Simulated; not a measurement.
Reactions of CH₃F₂GaO, SMILES `C[O][Ga]([F])[F]`.

Gas-phase electronic energies from the program, PBE0-D4/def2-TZVP geometries. CCSD(T)/CBS is the MP2 limit (def2-TZVPP, def2-QZVPP) plus CCSD(T) − MP2 in def2-TZVPP, frozen cores. This one scheme is used for every species. Functionals use def2-TZVPP. B3LYP here is the variant with VWN-RPA as its local correlation; programs differ in this. def2 core potentials past Kr. For Br, Ga, I, Se outer-core shells are correlated without core-valence functions, which leaves a few kJ/mol of doubt a bond. Scalar relativity is left out up to krypton. Each species was taken in one conformer, which may not be the lowest.

```tsv
reaction	CCSD(T)/CBS(def2) (kJ/mol)
`C[O][Ga]([F])[F]` + H–F → `[F][Ga]([F])[F]` + CH₃OH	-13
`C[O][Ga]([F])[F]` + `Cc1ccc[nH]1` → `Cc1ccc(C)[nH]1` + `[OH][Ga]([F])[F]`	?
`C[O][Ga]([F])[F]` + HBr → `[F][Ga]([F])[Br]` + CH₃OH	-70
`C[O][Ga]([F])[F]` + HI → `[F][Ga]([F])[I]` + CH₃OH	-78
`C[O][Ga]([F])[F]` + H₂S → `[F][Ga]([F])[SH]` + CH₃OH	?
`C[O][Ga]([F])[F]` + `C#CC[SeH]` → `[F][Ga]([F])[SeH]` + `C#CCOC`	-27
`C[O][Ga]([F])[F]` + `[OH][Al]([F])[SH]` → `C[O][Al]([F])[SH]` + `[OH][Ga]([F])[F]`	-2
```

(1) Fill in the missing values. (An estimate is asked.)

Largest T1 diagnostic: 0.015, for `[F][Ga]([F])[F]`.

Answers

(1) The program gave: `C[O][Ga]([F])[F]` + `Cc1ccc[nH]1` → `Cc1ccc(C)[nH]1` + `[OH][Ga]([F])[F]`: -74.7 kJ/mol; `C[O][Ga]([F])[F]` + H₂S → `[F][Ga]([F])[SH]` + CH₃OH: -43.5 kJ/mol.

Wall-clock times of runs on species here: PBE0-D4/def2-TZVP vibrational analysis (17 runs), 1.2 s to 5.2 min each. They ran on 2 to 4 threads of various AMD EPYC, Arm Neoverse and Intel Xeon processors (where recorded), plus one NVIDIA H100 GPU for one of the runs. Some shared hosts and GPUs; development build.
